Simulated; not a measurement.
Reactions of `[SiH3][C]1=[CH][GeH2]1`.

Isolated molecules relaxed with PBE0-D4/def2-TZVP; ΔE leaves out vibrations. CCSD(T)/CBS adds triple-zeta CCSD(T) − MP2 to the extrapolated MP2 energy (def2 sets, frozen cores). This one scheme is used for every species. Functionals use def2-TZVPP. Elements past krypton have def2 core potentials. For Ge, In outer-core shells are correlated without core-valence functions, which leaves a few kJ/mol of doubt a bond. Scalar relativity is left out up to krypton. One conformer a species, not always the lowest.

```
                                                                                         reaction  CCSD(T)/CBS(def2) (kJ/mol)
                             `[SiH3][C]1=[CH][GeH2]1` + `OBF` → `FBO[SiH3]` + `[CH]1=[CH][GeH2]1`                         -59
                                      `[SiH3][C]1=[CH][GeH2]1` + H–F → `F[C]1=[CH][GeH2]1` + SiH₄                           ?
     `[SiH3][C]1=[CH][GeH2]1` + `O[SiH](O)[SiH3]` → `O[SiH]([SiH3])O[SiH3]` + `[CH]1=[CH][GeH2]1`                         -76
`[SiH3][C]1=[CH][GeH2]1` + `[CH3][Al]([F])[SH]` → `[CH3][Al]([F])[S][SiH3]` + `[CH]1=[CH][GeH2]1`                         -36
    `[SiH3][C]1=[CH][GeH2]1` + `[OH][In]([F])[F]` → `[F][In]([F])[O][SiH3]` + `[CH]1=[CH][GeH2]1`                         -72
                             `[SiH3][C]1=[CH][GeH2]1` + `CCS` → `CCS[SiH3]` + `[CH]1=[CH][GeH2]1`                         -30
                 `[SiH3][C]1=[CH][GeH2]1` + `CN[SiH3]` → `CN([SiH3])[SiH3]` + `[CH]1=[CH][GeH2]1`                           ?
```

Task: Fill in the missing values. (Estimate.)

Result: the program gave: `[SiH3][C]1=[CH][GeH2]1` + H–F → `F[C]1=[CH][GeH2]1` + SiH₄: +112.9 kJ/mol; `[SiH3][C]1=[CH][GeH2]1` + `CN[SiH3]` → `CN([SiH3])[SiH3]` + `[CH]1=[CH][GeH2]1`: -30.0 kJ/mol.

Largest T1 diagnostic: 0.018, for `[OH][In]([F])[F]`.

Wall-clock times of runs on species here (2 to 13 atoms): PBE0-D4/def2-TZVPP single point (17 runs), 0.15 to 10 s each on 2 to 4 threads; PBE0-D4/def2-TZVP vibrational analysis (15 runs), 1.2 s to 6.6 min each on 2 to 4 threads, plus one NVIDIA H100 GPU for 2 of the runs. They ran on various AMD EPYC, Arm Neoverse and Intel Xeon processors (where recorded). Some hosts and some GPUs were shared with other jobs. The program was a development build.
